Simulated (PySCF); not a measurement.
Isomers of C5H7N3, one conformer each; single-point electronic energies without zero-point terms and without any empirical dispersion term.

Computed with PySCF at PBE0/pcSseg-1, non-relativistic, each on one gas-phase PBE0-D3(BJ)/def2-SVP geometry that isn't relaxed in the solvent. The solvent is an IEF-PCM continuum (van der Waals radii × 1.2). The model holds no explicit solvent molecules, cavitation or dispersion.

```json
{"isomer": "`c1n[nH]nc1C1CC1`", "relative energy, gas (kcal/mol)": "0.0", "dipole (D)": "0.64"}
{"isomer": "`C=Cc1cnnn1C`", "relative energy, gas (kcal/mol)": "3.1", "dipole (D)": "4.72"}
```

Question: How do the relative energies look in benzene (ε = 2.271)?

Answer: 
```json
{"isomer": "`c1n[nH]nc1C1CC1`", "relative energy, solvent (kcal/mol)": "0.0", "E(solvent) − E(gas) (kcal/mol)": "-3.3", "dipole in solvent (D)": "0.72"}
{"isomer": "`C=Cc1cnnn1C`", "relative energy, solvent (kcal/mol)": "2.1", "E(solvent) − E(gas) (kcal/mol)": "-4.2", "dipole in solvent (D)": "5.45"}
```

The order is unchanged. Conformers: `[cH:1]1[n:2][nH:3][n:4][c:5]1[CH:6]1[CH2:7][CH2:8]1` with N4–C5–C6–C7 -41°; `[CH2:1]=[CH:2][c:3]1[cH:4][n:5][n:6][n:7]1[CH3:8]` with C1–C2–C3–C4 1°. `C=Cc1cnnn1C` gains most from the continuum, and it has the largest gas-phase dipole. The gains span 0.9 kcal/mol, the gas-phase energies 3.1 kcal/mol.

Timing: 4 timed runs behind this (PBE0/pcSseg-1 NMR shielding; inputs of 15 atoms) took 17 to 21 s of wall time each, on one thread of Arm Neoverse V2. The hosts were shared with other jobs, which can slow a run.
